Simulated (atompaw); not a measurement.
**Pseudopotential generation for Mg: PAW (atompaw), PBE, non-relativistic.**

```
Element                 : Mg
Generator               : atompaw 4.2.0.5
Type                    : PAW
Functional              : PBE
Relativity              : non-relativistic
Frozen core             : [He] 2s2
Valence charge          : 8
Reference configuration : 2p6 3s2 3p0
Partial waves           : 3s (bound): rc 2.15 bohr; 3s channel at 1.7 Ry: rc 2.15 bohr; 2p (bound): rc 0.80 bohr; 3p (bound, empty): rc 2.15 bohr; 3d channel at 0.4 Ry: rc 2.10 bohr; 3d channel at 2.05 Ry: rc 2.10 bohr
Local potential         : vpsmatchnc scheme with l = 3 at 0.5 Ry, radius 1.90 bohr
Core correction         : smooth core density matched at 1.20 bohr
Augmentation charge     : besselshape compensation charge, radius 1.80 bohr; PAW radius 2.15 bohr; waves and projectors: custom polynom2 7 10 vanderbiltortho
```

(1) Does the potential have ghost states?

(2) Is the overlap operator S = 1 + Σ q|β⟩⟨β| positive definite (Bessel basis up to 400 Ry)?

## Answers

(1) Ghost state, extra bound levels that the all-electron valence spectrum of the same l lacks: s at -253.7 eV (other channels not judged). A true bound ghost makes a file unfit for plane-wave use.

(2) Yes: its lowest eigenvalue is 0.08 (s channel).

Time and hardware: the atompaw run behind this took 0.46 s of wall time on one thread (processor not recorded).
